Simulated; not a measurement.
Reactions of `[OH][GeH2][NH][SiH](O)Cl`.

Gas-phase electronic energies from the program, PBE0-D4/def2-TZVP geometries. CCSD(T)/CBS is the MP2 limit (def2-TZVPP, def2-QZVPP) plus CCSD(T) − MP2 in def2-TZVPP, frozen cores. This one scheme is used for every species. DFT in def2-TZVPP. For Ge outer-core shells are correlated without core-valence functions, which leaves a few kJ/mol of doubt a bond. Scalar relativity is left out up to krypton. Each species was taken in one conformer, which may not be the lowest.

```json
{"reaction": "`[OH][GeH2][NH][SiH](O)Cl` + H₂S → `O[SiH](S)Cl` + `[NH2][GeH2][OH]`", "ωB97X-V (kcal/mol)": "8.3", "MP2/CBS(def2) (kcal/mol)": "7.8", "r2SCAN-D4 (kcal/mol)": "7.4", "PBE-D4 (kcal/mol)": "6.0"}
{"reaction": "`[OH][GeH2][NH][SiH](O)Cl` + `N[SiH](O)F` → `O[Si@H](F)N[Si@H](O)Cl` + `[NH2][GeH2][OH]`", "ωB97X-V (kcal/mol)": "3.2", "MP2/CBS(def2) (kcal/mol)": "3.6", "r2SCAN-D4 (kcal/mol)": "3.2", "PBE-D4 (kcal/mol)": "3.1"}
{"reaction": "`[OH][GeH2][NH][SiH](O)Cl` + `O[SiH2]F` → `[OH][GeH2][SiH](O)F` + `N[SiH](O)Cl`", "ωB97X-V (kcal/mol)": "8.9", "MP2/CBS(def2) (kcal/mol)": "11.3", "r2SCAN-D4 (kcal/mol)": "7.8", "PBE-D4 (kcal/mol)": "5.1"}
{"reaction": "`[OH][GeH2][NH][SiH](O)Cl` + acetylene → `C#[C][GeH2][OH]` + `N[SiH](O)Cl`", "ωB97X-V (kcal/mol)": "4.8", "MP2/CBS(def2) (kcal/mol)": "4.7", "r2SCAN-D4 (kcal/mol)": "4.4", "PBE-D4 (kcal/mol)": "4.2"}
{"reaction": "`[OH][GeH2][NH][SiH](O)Cl` + `CO[SiH](O)[SiH2]O` → `CO[Si@@H](O)[Si@@H](O)Cl` + `O[SiH2][NH][GeH2][OH]`", "ωB97X-V (kcal/mol)": "1.9", "MP2/CBS(def2) (kcal/mol)": "1.7", "r2SCAN-D4 (kcal/mol)": "2.0", "PBE-D4 (kcal/mol)": "1.8"}
{"reaction": "`[OH][GeH2][NH][SiH](O)Cl` + SiH₄ → `O[SiH]([SiH3])Cl` + `[NH2][GeH2][OH]`", "ωB97X-V (kcal/mol)": "24.7", "MP2/CBS(def2) (kcal/mol)": "27.0", "r2SCAN-D4 (kcal/mol)": "24.5", "PBE-D4 (kcal/mol)": "20.8"}
{"reaction": "`[OH][GeH2][NH][SiH](O)Cl` + `O[SiH2]C#C[SiH2]O` → `O[SiH2]C#[C][GeH2][OH]` + `O[SiH2]N[SiH](O)Cl`", "ωB97X-V (kcal/mol)": "-3.7", "MP2/CBS(def2) (kcal/mol)": "-3.5", "r2SCAN-D4 (kcal/mol)": "-3.3", "PBE-D4 (kcal/mol)": "-2.6"}
{"reaction": "`[OH][GeH2][NH][SiH](O)Cl` + `O[SiH2]CCl` → `[OH][GeH2][CH2]Cl` + `O[SiH2]N[SiH](O)Cl`", "ωB97X-V (kcal/mol)": "-5.1", "MP2/CBS(def2) (kcal/mol)": "-5.8", "r2SCAN-D4 (kcal/mol)": "-5.3", "PBE-D4 (kcal/mol)": "-4.7"}
{"reaction": "`[OH][GeH2][NH][SiH](O)Cl` + `O[SiH2]N[SiH](O)O` → `O[SiH](O)N[SiH](O)Cl` + `O[SiH2][NH][GeH2][OH]`", "ωB97X-V (kcal/mol)": "1.2", "MP2/CBS(def2) (kcal/mol)": "1.2", "r2SCAN-D4 (kcal/mol)": "1.2", "PBE-D4 (kcal/mol)": "1.3"}
{"reaction": "`[OH][GeH2][NH][SiH](O)Cl` + `SS` → `[OH][GeH2][S]S` + `N[SiH](O)Cl`", "ωB97X-V (kcal/mol)": "-4.5", "MP2/CBS(def2) (kcal/mol)": "-5.6", "r2SCAN-D4 (kcal/mol)": "-6.1", "PBE-D4 (kcal/mol)": "-7.1"}
```

Give the CCSD(T)/CBS values in the same order. (Estimate.)

Computed: 8.5, 3.4, 9.9, 4.9, 1.9, 25.4, -3.5, -5.5, 1.2, -4.7 kcal/mol.

Largest T1 diagnostic: 0.013, for `C#C`.

Wall-clock times of runs on species here (3 to 14 atoms): PBE0-D4/def2-TZVPP single point (25 runs), 0.25 to 8.5 s each on 2 to 4 threads, plus one NVIDIA H100 GPU for 9 of the runs; r2SCAN-D4/def2-TZVPP single point (25 runs), 0.45 to 9.5 s each on 2 to 4 threads, plus one NVIDIA H100 GPU for 9 of the runs; wB97X-V/def2-TZVPP single point (25 runs), 0.45 to 14 s each on 2 to 4 threads, plus one NVIDIA H100 GPU for 9 of the runs; CCSD(T)/def2-QZVPP single point (5 runs), 8 to 21 s each on 2 threads, plus one NVIDIA H100 GPU for one of the runs; CCSD(T)/def2-TZVPP single point (25 runs), 0.3 s to 7 min each on 2 to 4 threads, plus one NVIDIA H100 GPU for 10 of the runs; PBE0-D4/def2-TZVP vibrational analysis (17 runs), 2.9 s to 4.1 min each on 2 to 4 threads, plus one NVIDIA H100 GPU for one of the runs. They ran on various AMD EPYC and Arm Neoverse processors (where recorded). Some hosts and some GPUs were shared, and the program was a development build.
